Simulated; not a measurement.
Results of a calculation; reference values are marked as such.
All-electron atom: Ac in [Rn] 6d1 7s2.

Code: a radial shooting solver on a logarithmic mesh with Libxc functionals. Model: scalar-relativistic Kohn-Sham, Slater X-alpha with alpha = 0.756, spin-unpolarised, spherical densities, finite nucleus; Fermi nuclear charge, rms radius 5.6697 fm.

Energy parts (eV):
part                   energy
total              -700043.93
kinetic             811705.11
electron-nucleus  -1761563.04
Hartree             262872.23
exchange            -13058.22

Orbitals (lengths in bohr, moments of r in powers of bohr):
| orbital | occ. | eigenvalue (eV) | <r^2> |
|---|---|---|---|
| 1s | 2 | -107040.5 | 0.0002874 |
| 2s | 2 | -19784.30 | 0.004309 |
| 2p | 6 | -16636.54 | 0.003786 |
| 3s | 2 | -4939.581 | 0.02759 |
| 3p | 6 | -4057.107 | 0.02920 |
| 3d | 10 | -3248.668 | 0.02425 |
| 4s | 2 | -1229.295 | 0.1285 |
| 4p | 6 | -940.1152 | 0.1488 |
| 4d | 10 | -634.7908 | 0.1632 |
| 4f | 14 | -305.9422 | 0.1673 |
| 5s | 2 | -264.6776 | 0.5666 |
| 5p | 6 | -176.8744 | 0.7215 |
| 5d | 10 | -81.3832 | 1.038 |
| 6s | 2 | -40.9276 | 2.821 |
| 6p | 6 | -20.1940 | 4.329 |
| 6d | 1 | -2.0063 | 14.69 |
| 7s | 2 | -3.6640 | 20.95 |

The highest occupied level is 6d at -2.006 eV. The density falls to 0.001 e/bohr^3 at r = 5.51 bohr. For comparison, the ionisation energy in NIST's Atomic Spectra Database is 5.380 eV (measured). In exact Kohn-Sham theory the highest level is minus the ionisation energy, but local and semilocal functionals leave it too shallow, through self-interaction and a potential that decays too fast; potentials with the right tail come closer. The electron density at the nucleus is 5.295e+06 e/bohr^3 (large components only). Summed over all electrons, <r^2> = 109.7 bohr^2, which gives a Langevin (diamagnetic) susceptibility term of -86.9 x 10^-6 cm^3/mol.

Beside tabulated values, note that spin-unpolarised runs miss the spin-polarisation part of the exchange energy of open shells, and scalar-relativistic runs lack spin-orbit coupling.

The calculation behind this took 0.14 s (wall time) on one thread (processor not recorded).
